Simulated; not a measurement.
Sc III, configuration [Ne] 3s2 3p5 3d1 4s1 (not the ground configuration). Calculated with a radial shooting solver on a logarithmic mesh with Libxc functionals: Dirac Kohn-Sham, RPBE, spin-unpolarised, spherical densities, finite nucleus; open shells fill j = l - 1/2 first; Fermi nuclear charge, rms radius 3.5459 fm.

Unscreened Slater integrals over Kohn-Sham orbitals (cm^-1). Large and small components are both included. Empty in this configuration: 3d5/2.

\begin{tabular}{lr}
integral & value \\ \hline
F0(4s1/2,4s1/2) & 67331 \\
F0(4s1/2,3d3/2) & 82840 \\
G2(4s1/2,3d3/2) & 12071 \\
F0(4s1/2,3p3/2) & 85157 \\
G1(4s1/2,3p3/2) & 6595.9 \\
F0(4s1/2,3p1/2) & 85219 \\
G1(4s1/2,3p1/2) & 6553.1 \\
F0(4s1/2,3d5/2) & 82818 \\
G2(4s1/2,3d5/2) & 12109 \\
F0(3d3/2,3d3/2) & 145130 \\
F2(3d3/2,3d3/2) & 68365 \\
F0(3d3/2,3p3/2) & 158180 \\
F2(3d3/2,3p3/2) & 75750 \\
G1(3d3/2,3p3/2) & 94494 \\
G3(3d3/2,3p3/2) & 57260 \\
F0(3d3/2,3p1/2) & 158610 \\
G1(3d3/2,3p1/2) & 94742 \\
F0(3d3/2,3d5/2) & 145010 \\
F2(3d3/2,3d5/2) & 68314 \\
G2(3d3/2,3d5/2) & 68287 \\
G4(3d3/2,3d5/2) & 42746 \\
F0(3p3/2,3p3/2) & 175110 \\
F2(3p3/2,3p3/2) & 88424 \\
F0(3p3/2,3p1/2) & 175650 \\
G2(3p3/2,3p1/2) & 88654 \\
F0(3p3/2,3d5/2) & 158030 \\
F2(3p3/2,3d5/2) & 75675 \\
G1(3p3/2,3d5/2) & 94417 \\
G3(3p3/2,3d5/2) & 57212 \\
F0(3p1/2,3p1/2) & 176190 \\
F0(3p1/2,3d5/2) & 158450 \\
G3(3p1/2,3d5/2) & 57303 \\
F0(3d5/2,3d5/2) & 144880 \\
F2(3d5/2,3d5/2) & 68263 \\
F4(3d5/2,3d5/2) & 42730 \\
\end{tabular}

The calculation behind this took 0.11 s (wall time) on one thread of Arm Neoverse N1. The host was shared with other jobs.
